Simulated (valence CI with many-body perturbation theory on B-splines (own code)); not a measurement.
**Forbidden lines of Bh⁸³⁺**

Calculated by valence CI with perturbative core correlation (CI+MBPT): six valence electrons over a frozen Dirac-Fock core [Ar], radial functions for each j: 7 s, 7 p, 8 d, 6 f, 4 g, 1 h, with the one-electron correlation potential Σ1, the two-electron term Σ2, the three-electron term Σ3, Breit, model QED; selected CI, second order for the rest, scaled by the run's own slope (own B-spline code, finite nucleus).

No measured spectrum was set against this ion. As an estimate, large intervals hold to a few tenths of a per cent, small ones and those within an open d or f shell to about a per cent. Among the levels kept, up to 360 cm⁻¹ of a level comes from second order outside the variational space, and about a tenth of that is noise between levels of different J, which matters for small intervals. The list stops below the first excitations out of the core. Only levels of the ground parity were solved; by the run's estimate the other parity begins above the list, which can be wrong where configurations are misplaced.

Lines 1 to 14 of 14 in falling wavelength, among levels below 3469.7 × 10³ cm⁻¹, chosen from the decays that carry over 1 % of a level's rate. Wavelengths and rates use the calculated energies. Electric multipoles are in the length gauge with retardation, E1 and E2 with the static RPA response of the core. M1 uses the relativistic operator with retardation. Weak lines are less certain than strong ones. Lines between different terms over intervals too small for the method are left out, as are lines whose strength nearly cancels. The highest levels of a list are the least certain. Branching is blank where the lifetime is uncertain.

Levels are named by their leading jj configuration (3d3/2^4 stands for four electrons in 3d with j = 3/2), which in mixed levels can hold well under half, so a name can repeat and another be missing. Letters in brackets count levels of one name in rising energy.

| λ vac (nm) | Upper | Lower | Type | A (s⁻¹) | Branch % |
| --- | --- | --- | --- | --- | --- |
| 83.88 | (3d3/2^4 3d5/2^2) J=2 | (3d3/2^4 3d5/2^2) J=4 | E2 | 1.09e-01 | 100.0 |
| 41.23 | (3d3/2^3 3d5/2^3) J=0 | (3d3/2^3 3d5/2^3) J=1 | M1 | 1.66e+05 |  |
| 35.49 | (3d3/2^4 3d5/2^2) J=0 | (3d3/2^4 3d5/2^2) J=2 | E2 | 3.16e+01 | 100.0 |
| 3.557 | (3d3/2^3 3d5/2^3) J=1 | (3d3/2^4 3d5/2^2) J=0 | M1 | 1.24e+08 | 14.3 |
| 3.311 | (3d3/2^3 3d5/2^3) J=3 [a] | (3d3/2^4 3d5/2^2) J=2 | M1 | 1.98e+08 | 26.7 |
| 3.233 | (3d3/2^3 3d5/2^3) J=1 | (3d3/2^4 3d5/2^2) J=2 | M1 | 7.40e+08 | 85.7 |
| 3.196 | (3d3/2^3 3d5/2^3) J=4 | (3d3/2^4 3d5/2^2) J=4 | M1 | 6.28e+08 | 100.0 |
| 3.186 | (3d3/2^3 3d5/2^3) J=3 [a] | (3d3/2^4 3d5/2^2) J=4 | M1 | 5.42e+08 | 73.3 |
| 3.127 | (3d3/2^3 3d5/2^3) J=6 | (3d3/2^4 3d5/2^2) J=4 | E2 | 5.08e+04 | 100.0 |
| 3.112 | (3d3/2^3 3d5/2^3) J=2 | (3d3/2^4 3d5/2^2) J=2 | M1 | 3.79e+08 | 99.9 |
| 3.112 | (3d3/2^3 3d5/2^3) J=5 | (3d3/2^4 3d5/2^2) J=4 | M1 | 1.32e+08 | 99.7 |
| 3.098 | (3d3/2^3 3d5/2^3) J=3 [b] | (3d3/2^4 3d5/2^2) J=2 | M1 | 6.13e+07 | 31.5 |
| 2.998 | (3d3/2^3 3d5/2^3) J=0 | (3d3/2^4 3d5/2^2) J=2 | E2 | 1.34e+06 |  |
| 2.988 | (3d3/2^3 3d5/2^3) J=3 [b] | (3d3/2^4 3d5/2^2) J=4 | M1 | 1.33e+08 | 68.2 |

Time and hardware: the calculation behind this took 2.9 min (wall time) on one thread of Intel Xeon at 2.3 GHz. The host was shared, so the time is rough.
